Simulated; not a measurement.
Reactions of FGe2H6N (`[F][GeH2][NH][GeH3]`).

Calculated with an electronic-structure code (gas phase, PBE0-D4/def2-TZVP geometries, no zero-point term in ΔE). CBS: MP2 limit from def2 TZ/QZ plus the TZ coupled-cluster correction, frozen cores. Functionals use def2-TZVPP. B3LYP here is the variant with VWN-RPA as its local correlation; programs differ in this. For Ge, Se outer-core shells are correlated without core-valence functions, which leaves a few kJ/mol of doubt a bond. Scalar relativity is left out up to krypton. One conformer a species, not always the lowest.

| reaction | CCSD(T)/CBS(def2) (kcal/mol) |
| --- | --- |
| `[F][GeH2][NH][GeH3]` + `C=C[SiH](N)Cl` → `N[SiH](Cl)[GeH2][F]` + `C=C[NH][GeH3]` | ? |
| `[F][GeH2][NH][GeH3]` + `[SiH2]1[S][GeH2]1` → `[GeH3][NH][GeH3]` + `F[SiH]1[S][GeH2]1` | -11.4 |
| `[F][GeH2][NH][GeH3]` + `OC(F)(F)F` → `[F][GeH2][O]C(F)(F)F` + `[NH2][GeH3]` | ? |
| `[F][GeH2][NH][GeH3]` + `FB[SiH2][SiH3]` → `F[BH][GeH2][F]` + `[SiH3][SiH2][NH][GeH3]` | -3.7 |
| `[F][GeH2][NH][GeH3]` + `C[SiH2][SiH](F)F` → `C[SiH2][GeH2][F]` + `F[SiH](F)[NH][GeH3]` | -19.4 |
| `[F][GeH2][NH][GeH3]` + `NCF` → `N[CH](F)[GeH3]` + `[NH2][GeH2][F]` | 10.0 |
| `[F][GeH2][NH][GeH3]` + `C=CN=C` → `C=[N][GeH3]` + `C=C[NH][GeH2][F]` | 6.4 |
| `[F][GeH2][NH][GeH3]` + `[CH3][GeH]([Cl])[Cl]` → `[Cl][GeH]([Cl])[GeH3]` + `C[NH][GeH2][F]` | ? |
| `[F][GeH2][NH][GeH3]` + `BO[SiH2]B` → `BO[SiH2][GeH2][F]` + `B[NH][GeH3]` | -33.4 |
| `[F][GeH2][NH][GeH3]` + `C[SeH]` → `C[Se][GeH2][F]` + `[NH2][GeH3]` | -7.1 |

Fill in the missing values. (Best estimate.)

The program gave: `[F][GeH2][NH][GeH3]` + `C=C[SiH](N)Cl` → `N[SiH](Cl)[GeH2][F]` + `C=C[NH][GeH3]`: +19.1 kcal/mol; `[F][GeH2][NH][GeH3]` + `OC(F)(F)F` → `[F][GeH2][O]C(F)(F)F` + `[NH2][GeH3]`: -1.0 kcal/mol; `[F][GeH2][NH][GeH3]` + `[CH3][GeH]([Cl])[Cl]` → `[Cl][GeH]([Cl])[GeH3]` + `C[NH][GeH2][F]`: +14.8 kcal/mol.

Largest T1 diagnostic: 0.015, for `FB[SiH2][SiH3]`.

Wall-clock times of runs on species here (6 to 13 atoms): PBE0-D4/def2-TZVPP single point (30 runs), 1.1 to 9 s each on 2 to 4 threads; PBE0-D4/def2-TZVP vibrational analysis (24 runs), 32 s to 2.9 min each on 2 to 4 threads, plus one NVIDIA H100 GPU for one of the runs. They ran on various AMD EPYC, Arm Neoverse and Intel Xeon processors (where recorded). Some hosts and some GPUs were shared with other jobs. The program was a development build.
